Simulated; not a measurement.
Computed with an electronic-structure code on PBE0-D4/def2-TZVP structures; ΔE is electronic, products minus reactants. CCSD(T)/CBS adds triple-zeta CCSD(T) − MP2 to the extrapolated MP2 energy (def2 sets, frozen cores). This one scheme is used for every species. DFT in def2-TZVPP. B3LYP here is the variant with VWN-RPA as its local correlation; programs differ in this. Each species was taken in one conformer, which may not be the lowest.

Reaction (substitution at a C–Si bond): `CC[Si]O` + `CC(C)(C)N` → `CCNC(C)(C)C` + `O[SiH]`

Q: Is it downhill or uphill in electronic energy at CCSD(T)/CBS, and by how much? (An estimate is asked.)

A: The calculation gave: Uphill: ΔE = +74.8 kJ/mol.

Q: What do these levels give: r2SCAN-D4, B97M-V, B3LYP-D4, r2SCANh-D4, revPBE, CCSD/CBS(def2)? (Estimate.)

A: The calculation gave: r2SCAN-D4 79.9, B97M-V 75.3, B3LYP-D4 74.3, r2SCANh-D4 79.5, revPBE 85.7, CCSD/CBS(def2) 75.1 kJ/mol.

Largest T1 diagnostic among the species: 0.016.

From BLYP to BHLYP (50 % exact exchange), in def2-TZVPP and without D4, ΔE moves by −4.8 kJ/mol. Leaving LDA and LC-ωPBE aside and taking each functional with its dispersion term where it has one, the values, not all of them listed here, spread over 8.9 kJ/mol, from ωB97X-V to r2SCAN-D4. LDA lies −7.9 kJ/mol from PBE without D4.

Wall times of runs on species here (4 to 22 atoms): LC-wPBE/def2-TZVPP single point (3 runs), 0.4 to 3.7 s each on 3 to 4 threads, plus one NVIDIA H100 GPU for one of the runs; PBE0-D4/def2-TZVP vibrational analysis (3 runs), 6 s to 5.1 min each on 4 threads. The processor was Arm Neoverse V2 (where recorded). Some hosts and some GPUs were shared with other jobs. The program was a development build.
